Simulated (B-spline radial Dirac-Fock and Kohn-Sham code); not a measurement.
**Characteristic X-ray lines: Rn⁴¹⁺**

System: the Rn⁴¹⁺ ion in the configuration [Kr] 4d9.

Method: Dirac-Fock (average of configuration) total-energy differences with a finite nucleus, the Breit interaction including its frequency dependence, and self-energy and vacuum-polarisation corrections. Computed with a radial finite-basis atomic code. A line energy is the difference of two single-hole energies; the list is a selection of electric-dipole transitions between resolved j subshells. Correlation energy is missing from these numbers.

| line | energy (keV) | wavelength (Å) |
| --- | --- | --- |
| K-N3 | 97.851 | 0.12671 |
| K-N2 | 97.660 | 0.12696 |
| K-M3 | 94.887 | 0.13066 |
| K-M2 | 94.255 | 0.13154 |
| K-L3 | 83.776 | 0.14800 |
| K-L2 | 81.058 | 0.15296 |
| L1-N3 | 17.520 | 0.70769 |
| L1-N2 | 17.328 | 0.71552 |
| L2-N1 | 16.456 | 0.75343 |
| L1-M3 | 14.555 | 0.85181 |
| L2-M4 | 14.341 | 0.86454 |
| L1-M2 | 13.923 | 0.89048 |
| L3-N1 | 13.738 | 0.90247 |
| L2-M1 | 12.875 | 0.96300 |
| L3-M4 | 11.623 | 1.0667 |
| L3-M1 | 10.157 | 1.2207 |
| M4-N2 | 2.2607 | 5.4842 |
